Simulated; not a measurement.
All-electron atom: neutral bohrium in [Rn] 5f14 6d5 7s2.

Calculated with a radial shooting solver on a logarithmic mesh with Libxc functionals: Dirac Kohn-Sham, LDA (Slater exchange, Perdew-Wang correlation), spin-unpolarised, spherical densities, point nucleus; open shells fill j = l - 1/2 first.

Energy parts (eV):
part                       energy
total                 -1139203.57
kinetic                1573548.30
electron-nucleus      -3108180.99
Hartree                 412349.69
exchange-correlation    -16920.58

Orbitals (lengths in bohr, moments of r in powers of bohr; <r^-3> diverges for s and p1/2):
orbital,occ.,eigenvalue (eV),<r^-3>,small-component weight
1s1/2,2,-170041.8,-,1.85e-01
2s1/2,2,-33794.61,-,4.51e-02
2p1/2,2,-32703.82,-,4.52e-02
2p3/2,4,-24292.44,62040,3.52e-02
3s1/2,2,-8924.564,-,1.57e-02
3p1/2,2,-8437.121,-,1.57e-02
3p3/2,4,-6423.847,16480,1.27e-02
3d3/2,4,-5715.780,2978,1.26e-02
3d5/2,6,-5353.733,2062,1.20e-02
4s1/2,2,-2473.990,-,6.04e-03
4p1/2,2,-2246.997,-,5.93e-03
4p3/2,4,-1683.910,4716,4.78e-03
4d3/2,4,-1344.807,826.6,4.56e-03
4d5/2,6,-1250.031,552.9,4.31e-03
4f5/2,6,-803.3335,147.9,3.96e-03
4f7/2,8,-776.0052,135.2,3.86e-03
5s1/2,2,-606.4558,-,2.22e-03
5p1/2,2,-509.3527,-,2.10e-03
5p3/2,4,-353.6543,1294,1.64e-03
5d3/2,4,-216.5097,200.5,1.41e-03
5d5/2,6,-194.0838,130.9,1.31e-03
5f5/2,6,-37.0057,23.08,8.56e-04
5f7/2,8,-32.9186,20.54,8.17e-04
6s1/2,2,-96.9044,-,5.93e-04
6p1/2,2,-65.1819,-,4.97e-04
6p3/2,4,-37.3936,212.3,3.30e-04
6d3/2,4,-5.2148,15.40,1.44e-04
6d5/2,1,-3.6160,8.769,1.18e-04
7s1/2,2,-7.3206,-,7.27e-05

The highest occupied level is 6d5/2 at -3.616 eV. Summed over all electrons, <r^2> = 83.84 bohr^2, which gives a Langevin (diamagnetic) susceptibility term of -66.4 x 10^-6 cm^3/mol. The density falls to 0.001 e/bohr^3 at r = 4.70 bohr. For comparison, the ionisation energy in NIST's Atomic Spectra Database is 7.7 eV (semi-empirical). In exact Kohn-Sham theory the highest level is minus the ionisation energy, but local and semilocal functionals leave it too shallow, through self-interaction and a potential that decays too fast; potentials with the right tail come closer.

Beside tabulated values, note that spin-unpolarised runs miss the spin-polarisation part of the exchange energy of open shells.

Run time: the calculation behind this needed 0.26 s of wall time on one thread (processor not recorded).
